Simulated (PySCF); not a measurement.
# Shifts of the heteroatoms

Atoms are numbered as in `[CH2:1]=[N:2][c:3]1[cH:4][cH:5][cH:6][cH:7][n:8]1` (H(Xn): hydrogen on atom n). Ha(C1) is cis to C3; Hb(C1) is trans to C3.

How the numbers were obtained: coordinates at the PBE0-D3(BJ)/def2-SVP level, couplings computed with B3LYP/pcJ-1 (spin–dipole term only in couplings to heteroatoms), NMR shieldings at PBE0/pcSseg-1/GIAO, in PySCF 2.14 (one computed conformer, relativity neglected, gas phase).

Task: Where does $^{15}$N resonate?

Result: 
| atoms | environment | σ (ppm) | δ (ppm) |
| --- | --- | --- | --- |
| N2 | imine nitrogen | -124.1 | -36.8 |
| N8 | pyridine-type ring nitrogen | -56.6 | -98.6 |

Shieldings were converted by a linear fit to measured shifts: $^{15}$N: δ = -150.45 − 0.916σ (rms 7.2 ppm, 79 shifts vs CH3NO2, solution or neat liquid). A few per cent of atoms miss by over 2 rms, more outside the fitted compound classes. Couplings are scaled by factors fitted to measured values: $^{2}J$(H,H) × 0.91 (rms 0.6 Hz), $^{3}J$(H,H) × 0.91 (rms 0.4 Hz, 0.5 with 2 outliers); all others are unscaled and can be 10–30 % off.

Couplings (the largest are listed; each averaged over equivalent pairs): $^{1}J$(C1,N2) = -6.0 Hz, $^{1}J$(C3,N8) = -3.5 Hz, $^{1}J$(C7,N8) = -2.3 Hz, $^{2}J$(N2,Hb(C1)) = -13.4 Hz, $^{2}J$(N8,H(C7)) = -12.6 Hz, $^{2}J$(N2,C4) = -11.7 Hz, $^{2}J$(N2,Ha(C1)) = 3.8 Hz, $^{2}J$(C6,N8) = 2.5 Hz, $^{2}J$(C4,N8) = 2.1 Hz, $^{3}J$(C1,N8) = -7.8 Hz, $^{3}J$(N2,C5) = -3.2 Hz, $^{3}J$(C5,N8) = -2.7 Hz. Signs are for $^{15}$N, whose magnetogyric ratio is negative.

On a 500 MHz spectrometer $^{15}$N resonates near 50.7 MHz, so 1 ppm is 50.7 Hz.

Wall time of the runs with 14 atoms in the input: PBE0/pcSseg-1 NMR shielding, 16 s; B3LYP/pcJ-1 indirect spin-spin coupling, 61 s. They ran on one thread (processor not recorded). The times give a sense of scale, and aren't a controlled comparison.
